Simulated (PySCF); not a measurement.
Metal–ligand bonds in Ta(F)4–Y. All species are isolated molecules in the gas phase. One relaxed conformer stands for each flexible species; it need not be the lowest. Multiplicities are imposed; where one is given, others were not computed. Strings in code marks are SMILES.

The charge on the central atom (Mulliken) from two functionals at the same geometries (PBE-D3(BJ)/def2-SVP), both in PySCF: PBE-D3(BJ)/def2-TZVP and B3LYP-D3(BJ)/def2-TZVP. B3LYP has the VWN-RPA correlation part, as in Gaussian. 

| species | PBE-D3(BJ)/def2-TZVP (e) | B3LYP-D3(BJ)/def2-TZVP (e) |
|---|---|---|
| Y = OH ([Ta(F)4(OH)]) | 1.53 | 1.77 |
| Y = CH3 ([Ta(F)4(CH3)]) | 1.38 | 1.61 |
| Y = OCH3 ([Ta(F)4(OCH3)]) | 1.51 | 1.76 |

Over these rows, drawn at random from the members with no instability flagged (it was tested for open shells, ions and some series alone), PBE minus B3LYP-D3(BJ): mean -0.24 e, from -0.25 e to -0.23 e.
